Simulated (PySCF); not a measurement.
**Structure elucidation problem**

Molecular formula: C$_{5}$H$_{8}$N$_{2}$Si. Simulated spectra:

1H NMR (500 MHz, computed): δ 9.44 (s, 1H), 7.57 (s, 1H), 4.50 (s, 3H), 2.94 (s, 3H).

13C{1H} NMR (computed): δ 162.8 (C), 157.7 (CH), 137.3 (CH), 132.7 (C), 25.2 (CH3).

[PySCF 2.14.0 with density-fitted response routines: shieldings: GIAO PBE0/pcSseg-1; geometry: GFN2-xTB; one conformer; non-relativistic Hamiltonian; rapidly exchanging positions averaged; gas phase]

Scale: 1H (31.72 ppm) and 13C (186.93 ppm) against TMS (reference shieldings calculated alike).

Q: Choose the structure that fits.
A. C=N[SiH2]n1cccc1
B. [SiH3]Nc1cccnc1
C. Cc1cc([SiH3])cnn1

A: C. 

- Rings plus π bonds: 4 (1 ring in the answer).
- 5 carbon signals for 5 carbons: no two carbons are equivalent.
- Carbon types of the structure: 2 × C, 2 × CH, 1 × CH3, leaving 3 H on heteroatoms.
- δC 162.8: substituted aromatic carbon next to a ring nitrogen.
- δC 157.7: aromatic CH next to a ring nitrogen; the adjacent pyridine-type nitrogen withdraws density from it.
- δC 137.3: aromatic CH; the aromatic region.
- δC 132.7: substituted aromatic carbon.
- δH 9.44: hydrogen on an aromatic CH next to a ring nitrogen; ring current plus the neighbouring ring nitrogen.

The others: [SiH3]Nc1cccnc1 would give 5 signals for carbon-bound and other non-exchanging H, not 4; C=N[SiH2]n1cccc1 would give 3 carbon signals, not 5.

Shifts are as computed. Against solution values, carbons near 30 ppm lie about +3 ppm off and those near 130 ppm about +5 ppm. Of 1211 compounds with measured shifts, 218 miss one by over three times the rms of a fit or turn the order of signals round; such compounds aren't used in these exercises. Multiplicities follow the n + 1 count of equivalent neighbours, as no J values were calculated; m marks all less simple cases, F and P coupling included.

Time and hardware: 3 timed runs behind this (PBE0/pcSseg-1 NMR shielding; inputs of 16 atoms) took 26 to 49 s of wall time each, on one thread of Arm Neoverse V1 (where recorded). Some hosts were shared with other jobs.
